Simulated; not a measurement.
Computed with an electronic-structure code on PBE0-D4/def2-TZVP structures; ΔE is electronic, products minus reactants. CCSD(T)/CBS is the MP2 limit (def2-TZVPP, def2-QZVPP) plus CCSD(T) − MP2 in def2-TZVPP, frozen cores. One conformer a species, not always the lowest.

`N[SiH2][Si](N)(Cl)Cl` + `C[SiH](F)F` → `C[SiH](F)[SiH2]N` + `N[Si](F)(Cl)Cl`  (redistribution)

| species | CCSD(T)/CBS(def2) energy (Eh) |
| --- | --- |
| `N[SiH2][Si](N)(Cl)Cl` | -1610.90452 |
| `C[SiH](F)F` | -529.27654 |
| `C[SiH](F)[SiH2]N` | -775.61955 |
| `N[Si](F)(Cl)Cl` | -1364.55198 |

Problem. Work out ΔE.

Solution. ΔE = (-775.61955) + (-1364.55198) − (-1610.90452) − (-529.27654) = 0.00953 Eh = +25.0 kJ/mol.

Largest T1 diagnostic among the species: 0.011.

The D4 term adds +3.6 kJ/mol with B3LYP and +2.2 kJ/mol with PBE0; it sums over pairs of atoms, weighted by their polarisabilities, and B3LYP, whose exchange is more repulsive, gets the larger term. In def2-TZVPP, CCSD(T) changes the Hartree–Fock value by +3.1 kJ/mol (the triples alone add +1.1 kJ/mol) and MP2 changes it by +6.2 kJ/mol.

B3LYP here is the variant with VWN-RPA as its local correlation; programs differ in this.

Wall times of runs on species here: PBE0-D4/def2-TZVP vibrational analysis (3 runs), 47 s to 3.1 min each. They ran on 2 to 4 threads of AMD EPYC 7R13 (where recorded). Some shared hosts; development build.
